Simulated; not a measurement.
Reactions of C2H7B2Cl (`BCB(C)Cl`).

Computed with an electronic-structure code on PBE0-D4/def2-TZVP structures; ΔE is electronic, products minus reactants. CCSD(T)/CBS is the MP2 limit (def2-TZVPP, def2-QZVPP) plus CCSD(T) − MP2 in def2-TZVPP, frozen cores. This one scheme is used for every species. Functionals use def2-TZVPP. def2 core potentials past Kr. For Br, Ge, Sb, Se outer-core shells are correlated without core-valence functions, which leaves a few kJ/mol of doubt a bond. Scalar relativity is left out up to krypton. Each species was taken in one conformer, which may not be the lowest.

| reaction | PBE-D4 (kJ/mol) | r2SCAN-D4 (kJ/mol) | HF/CBS(def2) (kJ/mol) |
| --- | --- | --- | --- |
| `BCB(C)Cl` + `[OH][AlH][OH]` → `B[O][AlH][OH]` + `CB(C)Cl` | -122 | -128 | -149 |
| `BCB(C)Cl` + `NC(F)[SeH]` → `CB(Cl)[SeH]` + `BCC(N)F` | -75 | -78 | -88 |
| `BCB(C)Cl` + `CC(C)C=O` → `CC(=O)C(C)C` + `BCBCl` | 31 | 31 | 26 |
| `BCB(C)Cl` + H₂O → `BO` + `CB(C)Cl` | -126 | -129 | -141 |
| `BCB(C)Cl` + `[OH][SbH][SiH3]` → `C[O][SbH][SiH3]` + `BCBCl` | 107 | 111 | 94 |
| `BCB(C)Cl` + GeH₄ → `C[B](Cl)[GeH3]` + `BC` | 28 | 33 | 35 |
| `BCB(C)Cl` + GeH₄ → `B[CH2][GeH3]` + `CBCl` | 21 | 22 | 16 |
| `BCB(C)Cl` + `CCBCN` → `CB(Cl)CN` + `BCBCC` | -3 | -3 | -3 |
| `BCB(C)Cl` + `BOC(C)=O` → `CB(Cl)OC(C)=O` + `BCB` | 11 | 8 | 8 |
| `BCB(C)Cl` + HBr → `CB(Cl)CBr` + BH₃ | 85 | 86 | 71 |

(1) Give the CCSD(T)/CBS values in the same order. (An estimate is asked.)

Largest T1 diagnostic: 0.015, for `BOC(C)=O`.

Answers

(1) The calculation gave: -126, -86, 29, -124, 109, 29, 15, -3, 12, 77 kJ/mol.

Wall times of runs on species here (2 to 16 atoms): PBE-D4/def2-TZVPP single point (28 runs), 0.25 to 4.9 s each on 2 to 4 threads, plus one NVIDIA H100 GPU for 2 of the runs; PBE0-D4/def2-TZVP vibrational analysis (21 runs), 0.8 s to 3.4 min each on 2 to 4 threads. They ran on various AMD EPYC, Arm Neoverse and Intel Xeon processors (where recorded). Some hosts and some GPUs were shared with other jobs. The program was a development build.
